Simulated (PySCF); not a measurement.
Isomers of C2H12OSi3.

All values: PBE0/pcSseg-1 (PySCF) at GFN2-xTB geometries, gas phase, one conformer each.

**Question.** Rank by dipole moment, highest first.
A. `[SiH3:1][CH2:2][CH2:3][SiH2:4][O:5][SiH3:6]` with Si1–C2–C3–Si4 180°, C2–C3–Si4–O5 178°, C3–Si4–O5–Si6 -173°
B. `[SiH3:1][O:2][CH2:3][CH:4]([SiH3:5])[SiH3:6]` with Si1–O2–C3–C4 -165°, O2–C3–C4–Si5 -36°
C. `[OH:1][CH2:2][C:3]([SiH3:4])([SiH3:5])[SiH3:6]` with H–O1–C2–C3 179°
D. `[CH3:1][SiH:2]([CH3:3])[O:4][SiH2:5][SiH3:6]` with C1–Si2–O4–Si5 -28°, Si2–O4–Si5–Si6 61°

**Answer.** C (2.08 D), B (1.41 D), D (0.81 D), A (0.29 D).

**Question.** Rank by the lowest Hirshfeld charge on any atom, lowest value first.
A. `[CH3:1][CH2:2][O:3][SiH:4]([SiH3:5])[SiH3:6]` with C1–C2–O3–Si4 -160°, C2–O3–Si4–Si5 179°
B. `[SiH3:1][O:2][CH2:3][CH:4]([SiH3:5])[SiH3:6]` with Si1–O2–C3–C4 -165°, O2–C3–C4–Si5 -36°
C. `[SiH3:1][CH2:2][CH2:3][SiH2:4][O:5][SiH3:6]` with Si1–C2–C3–Si4 180°, C2–C3–Si4–O5 178°, C3–Si4–O5–Si6 -173°

**Answer.** C (-0.304 e), A (-0.223 e), B (-0.199 e).

**Question.** Rank by LUMO energy, highest first.
A. `[OH:1][CH2:2][C:3]([SiH3:4])([SiH3:5])[SiH3:6]` with H–O1–C2–C3 179°
B. `[CH3:1][SiH:2]([CH3:3])[O:4][SiH2:5][SiH3:6]` with C1–Si2–O4–Si5 -28°, Si2–O4–Si5–Si6 61°
C. `[CH3:1][CH2:2][O:3][SiH:4]([SiH3:5])[SiH3:6]` with C1–C2–O3–Si4 -160°, C2–O3–Si4–Si5 179°

**Answer.** A (0.31 eV), B (-0.57 eV), C (-0.84 eV).

All values together:

```tsv
SMILES	μ (D)	HOMO (eV)	LUMO (eV)	lowest IAO charge (e)	highest IAO charge (e)	lowest Hirshfeld charge (e)	highest Hirshfeld charge (e)
C[SiH](C)O[SiH2][SiH3]	0.81	-7.88	-0.57	-0.884 (O)	+1.163 (Si)	-0.306 (O)	+0.439 (Si)
[SiH3]OCC([SiH3])[SiH3]	1.41	-8.24	0.22	-0.655 (C)	+0.873 (Si)	-0.199 (O/C)	+0.386 (Si)
OCC([SiH3])([SiH3])[SiH3]	2.08	-7.99	0.31	-0.750 (C)	+0.585 (Si)	-0.227 (C)	+0.302 (Si)
[SiH3]CC[SiH2]O[SiH3]	0.29	-7.78	0.20	-0.890 (O)	+1.026 (Si)	-0.304 (O)	+0.409 (Si)
CCO[SiH]([SiH3])[SiH3]	1.28	-7.73	-0.84	-0.645 (O)	+0.594 (Si)	-0.223 (O)	+0.253 (Si)
```

Conformers: `[CH3:1][SiH:2]([CH3:3])[O:4][SiH2:5][SiH3:6]` with C1–Si2–O4–Si5 -28°, Si2–O4–Si5–Si6 61°; `[SiH3:1][O:2][CH2:3][CH:4]([SiH3:5])[SiH3:6]` with Si1–O2–C3–C4 -165°, O2–C3–C4–Si5 -36°; `[OH:1][CH2:2][C:3]([SiH3:4])([SiH3:5])[SiH3:6]` with H–O1–C2–C3 179°; `[SiH3:1][CH2:2][CH2:3][SiH2:4][O:5][SiH3:6]` with Si1–C2–C3–Si4 180°, C2–C3–Si4–O5 178°, C3–Si4–O5–Si6 -173°; `[CH3:1][CH2:2][O:3][SiH:4]([SiH3:5])[SiH3:6]` with C1–C2–O3–Si4 -160°, C2–O3–Si4–Si5 179°.

Run times: 5 timed runs behind this (PBE0/pcSseg-1 NMR shielding; inputs of 18 atoms) took 46 to 66 s of wall time each (median 51 s), on one thread of Arm Neoverse N1 (where recorded). Some hosts were shared, so the times are rough.
